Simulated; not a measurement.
Reaction (ligand exchange at a Ge–C bond): `S=[CH][GeH3]` + `CO[SiH2]N` → `CO[SiH2][NH][GeH3]` + `C=S`

Computed with an electronic-structure code on PBE0-D4/def2-TZVP structures; ΔE is electronic, products minus reactants. CCSD(T)/CBS is the MP2 limit (def2-TZVPP, def2-QZVPP) plus CCSD(T) − MP2 in def2-TZVPP, frozen cores. This one scheme is used for every species. DFT in def2-TZVPP. For Ge outer-core shells are correlated without core-valence functions, which leaves a few kJ/mol of doubt a bond. Scalar relativity is left out up to krypton. Each species was taken in one conformer, which may not be the lowest.

CCSD(T)/CBS gives -19.0 kJ/mol.

(1) Another level gave -23.9 kJ/mol. Which?
A. HF/def2-TZVPP
B. PBE/def2-TZVPP
C. B2PLYP/def2-TZVPP
D. CCSD/def2-TZVPP

Largest T1 diagnostic among the species: 0.016.

Results:

(1) D. CCSD/def2-TZVPP -23.9, B2PLYP -18.6, PBE -8.9, HF/def2-TZVPP -30.5 kJ/mol.

From PBE to PBE0 (25 % exact exchange), in def2-TZVPP and without D4, ΔE moves by −4.7 kJ/mol. In def2-TZVPP, CCSD(T) changes the Hartree–Fock value by +7.8 kJ/mol (the triples alone add +1.3 kJ/mol) and MP2 changes it by +9.6 kJ/mol.

CCSD(T)/CBS has its own doubt, a few kJ/mol and more with outer-core shells, so smaller differences from it don't rank the levels.

Wall times of runs on species here: PBE0-D4/def2-TZVP relaxation (4 runs), 3.9 s to 2.6 min each. They ran on 2 threads of AMD EPYC 7R13 or Arm Neoverse V1, plus one NVIDIA H100 GPU for 2 of the runs. Shared hosts and GPUs; development build.
